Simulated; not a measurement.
The numbers below are computed, except where a source is named.
All-electron atom: Sg in [Rn] 5f14 6d(up 2, down 2) 7s2 (spins set by hand, not the high-spin state). Level of theory: scalar-relativistic Kohn-Sham, LDA (Slater exchange, Perdew-Wang correlation), spin-polarised, spherical densities, point nucleus (a radial shooting solver on a logarithmic mesh with Libxc functionals). Some entries of the table are withheld. Estimate them.

| orbital | occ. | eigenvalue (eV) | r(max) (bohr) |
|---|---|---|---|
| 1s | 2 | -166412.7 | 0.006031 |
| 2s | 2 | (1) | 0.03798 |
| 2p | 6 | -25592.88 | 0.03434 |
| 3s | 2 | -8692.407 | 0.1091 |
| 3p | 6 | -6705.238 | 0.1162 |
| 3d | 10 | -5378.786 | 0.09577 |
| 4s | 2 | (2) | 0.2418 |
| 4p | 6 | -1753.896 | 0.2669 |
| 4d | 10 | -1248.782 | 0.2694 |
| 4f | 14 | -757.9232 | 0.2281 |
| 5s | 2 | -582.2591 | 0.4860 |
| 5p | 6 | -371.6570 | 0.5515 |
| 5d | 10 | -193.0038 | 0.6105 |
| 6s | 2 | -91.5331 | 0.9944 |
| 6p | 6 | -40.5159 | 1.218 |
| 5f | 14 | -29.7132 | 0.7039 |
| 7s | 2 | -7.0997 | 2.513 |
| 6d | 4 | -3.8656 | 1.741 |

Answer. 
(1) 2s eigenvalue (eV): -32988.09
(2) 4s eigenvalue (eV): -2397.223

Time and hardware: the run behind this took 0.54 s on one thread (processor not recorded).
